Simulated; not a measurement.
**Two structures, one formula**

Two relaxed structures of C2H3NSi, singlet (PBE0-D4/def2-TZVP; forces vanish, vibrations not checked).

A:

```
7
angstrom
C -0.9885 1.1732 -0.1323
Si 0.2814 1.0855 1.0795
C 0.8029 -0.6071 0.3618
N 1.2188 -1.6377 0.0236
H -1.2395 0.4581 -0.9092
H -1.6357 2.0494 -0.1404
H 1.5605 -2.5212 -0.2831
```

B:

```csv
atom,x (Å),y (Å),z (Å)
C1,-1.0242,1.2200,-0.1338
Si2,0.2583,1.0382,1.0245
C3,1.2537,-1.6808,0.0259
N4,0.7854,-0.6700,0.2982
H5,-1.3135,0.5378,-0.9275
H6,-1.6366,2.1189,-0.0891
H7,1.6989,-2.6211,-0.2181
```

Program: an electronic-structure code. Basis: def2-TZVPP. Cores are frozen in the correlated methods. B3LYP uses VWN-RPA correlation.

**Question.** Which structure is lower at CCSD(T), and by how much? (To be estimated.)

**Answer.** Computed: B, by 21.0 kJ/mol (electronic energy, against the other). By their contacts, A is C₂H₃NSi (C=[Si]=C=N) and B is C₂H₃NSi ([CH][N][Si][CH2]).

All methods give the same order:

```tsv
method	E(B) − E(A) (kJ/mol)
PBE-D4	-11.9
r2SCAN-D4	-11.6
PBE0-D4	-10.2
B3LYP-D4	-18.0
wB97M-V	-15.9
HF	-20.3
MP2	-27.6
CCSD	-24.7
CCSD(T)	-21.0
```

The T1 diagnostic stays at or below 0.019. The restricted Hartree–Fock reference is unstable towards an unrestricted one at one or more of these structures.

Labels in which every atom is bracketed show which atoms are joined, not bond orders.

For scale, one of the runs: CCSD(T)/def2-TZVPP, 177 basis functions, launched by `dft run in.yaml --threads 2 --pin off --events-out ev --progress --plain --max-ram 4352MiB`. The run took 29 s on 2 CPU threads of an Arm Neoverse V2 (shared host), with 1.6 GiB of host memory at its peak.
